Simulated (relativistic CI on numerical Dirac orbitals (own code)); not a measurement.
# Sensitivity of the levels of Mt8+ to α and to the nuclear radius

These numbers are calculated, not measured: Dirac-Coulomb-Breit CI, KLI orbitals optimised for each configuration, derivatives by finite differences, unscaled Slater integrals, QED left out (own radial code, finite nucleus).

Configurations in the expansion (outside the closed core [Xe] 4f14 5d10 6s2): 5f14 6p6 6d, 5f14 6p6 7s, 5f14 6p6 6f, 5f14 6p6 7p, 5f14 6p5 6d2, 5f14 6p6 7d, 5f13 6p6 6d2. Double excitations out of closed p, d and f shells are left out; levels of such configurations are missing from the list, as are those of other unlisted configurations, and high levels can miss mixing partners.

With x = (α/α₀)² − 1 an excitation energy changes as ω = ω₀ + qx; K = 2q/ω₀ is the relative enhancement. Terms are leading LS components, so labels can repeat. The field-shift factor is F = δν/δ⟨r²⟩ for the transition from the lowest level.

Lowest level 5f14 6p6 6d 2D_3/2.

| Level | ω₀ (cm⁻¹) | q (cm⁻¹) | K | F (GHz/fm²) |
| --- | --- | --- | --- | --- |
| 5f14 6p6 6d 2D_5/2 | 27132 | 21330 | 1.57 | 32.5 |
| 5f14 6p6 7s 2S_1/2 | 103616 | -195200 | -3.77 | 1390 |
| 5f14 6p6 7p 2P°_1/2 | 197651 | -161000 | -1.63 | 365 |
| 5f14 6p6 7p 2P°_3/2 | 274725 | -28470 | -0.207 | 147 |
| 5f14 6p5 6d2 4D°_1/2 | 330929 | 20360 | 0.123 | 125 |
| 5f14 6p5 6d2 4D°_3/2 | 331846 | 17600 | 0.106 | 125 |
| 5f14 6p5 6d2 4F°_5/2 | 339801 | 16930 | 0.0996 | 130 |
| 5f14 6p6 6f 2F°_5/2 | 344684 | 9200 | 0.0534 | 142 |
| 5f14 6p5 6d2 2F°_7/2 | 345467 | 13590 | 0.0787 | 129 |
| 5f14 6p6 6f 2F°_7/2 | 350740 | 11650 | 0.0664 | 145 |
| 5f14 6p5 6d2 4D°_5/2 | 355296 | 30900 | 0.174 | 153 |
| 5f14 6p5 6d2 4P°_3/2 | 361049 | 17180 | 0.0952 | 134 |
| 5f14 6p5 6d2 4G°_9/2 | 362941 | 36220 | 0.2 | 158 |

At this charge configurations can still be misplaced by up to about 7 % of their energy. Levels and lines within the n = 5 or 6 shells can be off by up to 10 % or somewhat more, and those that change n by about 2 %, since core polarisation is missing.
